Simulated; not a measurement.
MP2, SCS-MP2 and SOS-MP2 from spin components

System: C2H7AlF2O (SMILES CO.[CH3][Al]([F])[F]), singlet, at a GFN2-xTB geometry (such geometries of metal compounds can be far from the true shape). Level: the program with MP2/def2-SV(P). Sums are taken with unrounded values, so a last digit can differ.

Here is a job for the program.
Input:
```yaml
crystal:
  periodic: [false, false, false]
  atoms:
    - {symbol: Al, position_ang: [0.19468609, -0.14976158, 0.62944660]}
    - {symbol: F, position_ang: [0.78317866, 1.30797217, 1.19604826]}
    - {symbol: F, position_ang: [1.37120156, -1.23169214, 0.16131470]}
    - {symbol: C, position_ang: [-1.55700041, -0.85012452, 1.23187665]}
    - {symbol: H, position_ang: [-2.31723015, -0.07530624, 1.33516215]}
    - {symbol: H, position_ang: [-1.47731471, -1.32862508, 2.20917423]}
    - {symbol: H, position_ang: [-1.96387194, -1.60967885, 0.56273725]}
    - {symbol: C, position_ang: [-0.64415032, 0.30021258, -2.34502708]}
    - {symbol: O, position_ang: [-0.11858478, 0.68662411, -1.08924628]}
    - {symbol: H, position_ang: [-1.38925520, 1.02103886, -2.68955179]}
    - {symbol: H, position_ang: [-1.11740508, -0.66772159, -2.19983464]}
    - {symbol: H, position_ang: [0.14837194, 0.20016152, -3.08867463]}
    - {symbol: H, position_ang: [0.35194685, 1.52699068, -1.13521243]}
basis:
  gaussian:
    orbitals: def2-SV_P_.json
magnetization: {spin_polarized: false}
correlation: {method: mp2}
```
The basis file holds def2-SV(P) in the JSON format of the Basis Set Exchange.

It gave an SCF energy of -595.280972 Eh, a same-spin correlation energy of -0.223207 Eh and an opposite-spin one of -0.645513 Eh.

**Question.** Work out the MP2, SCS-MP2 (6/5 and 1/3) and SOS-MP2 (1.3 and 0) correlation and total energies.

**Answer.** MP2: -0.645513 + (-0.223207) = -0.868720 Eh, total -596.149691 Eh, as the program printed. SCS-MP2: 1.2 × (-0.645513) + (-0.223207)/3 = -0.849017 Eh, total -596.129989 Eh. SOS-MP2: 1.3 × (-0.645513) = -0.839166 Eh, total -596.120138 Eh. Opposite spins carry 74 % of the MP2 correlation; same-spin pairs are already kept apart by exchange.
